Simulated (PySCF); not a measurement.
## 29Si chemical shifts

- PBE0/pcSseg-1 with gauge-including orbitals
- geometry: PBE0-D3(BJ)/def2-SVP
- program: PySCF 2.14
- a single conformation, gas phase, non-relativistic Hamiltonian, one averaged value for each set of equivalent atoms

Shieldings were converted by a linear fit to measured shifts: 29Si (scatter 9.7 ppm rms, 23.4 ppm with the 5 outliers that the fit left out vs TMS, solution or neat liquid). A few per cent of atoms miss by over 2 rms, more outside the fitted compound classes.

Task: Give the 29Si shifts of `C=C/C=C/CO[SiH3]`, `C=C[Si@@H]1CCCO1`, `CC#CC[SiH2]OC`, `C=C(O[SiH3])C1CC1`.

Result: 
| compound | environment | δ (ppm) |
| --- | --- | --- |
| C=C/C=C/CO[SiH3] | silicon bonded to O, 3 H | -39.4 |
| C=C[Si@@H]1CCCO1 | silicon bonded to 2 C, O, H, in a 5-membered ring | 2.6 |
| CC#CC[SiH2]OC | silicon bonded to C, O, 2 H | -23.7 |
| C=C(O[SiH3])C1CC1 | silicon bonded to O, 3 H | -45.0 |

Task: Match the shifts 7.8, -6.7, -30.5, -45.6, -122.8 ppm to `C=C/C=C(\C)O[SiH3]`, `C=C(OC)[C@@H]1C[SiH2]1`, `CO[SiH]1CC=CC1`, `CC(=O)N[SiH2]C(C)(C)C`, `C=C[C@@H]1CO[SiH2]C1`.

Result: 7.8: CO[SiH]1CC=CC1 (silicon bonded to 2 C, O, H, in a 5-membered ring); -6.7: C=C[C@@H]1CO[SiH2]C1 (silicon bonded to C, O, 2 H, in a 5-membered ring); -30.5: CC(=O)N[SiH2]C(C)(C)C (silicon bonded to C, N, 2 H); -45.6: C=C/C=C(\C)O[SiH3] (silicon bonded to O, 3 H); -122.8: C=C(OC)[C@@H]1C[SiH2]1 (silicon bonded to 2 C, 2 H, in a 3-membered ring).

Timing: 9 timed runs behind this (PBE0/pcSseg-1 NMR shielding; inputs of 17 to 24 atoms) took 18 s to 2 min of wall time each (median 28 s), on one thread of various Arm Neoverse processors. The hosts were shared, so the times are rough.
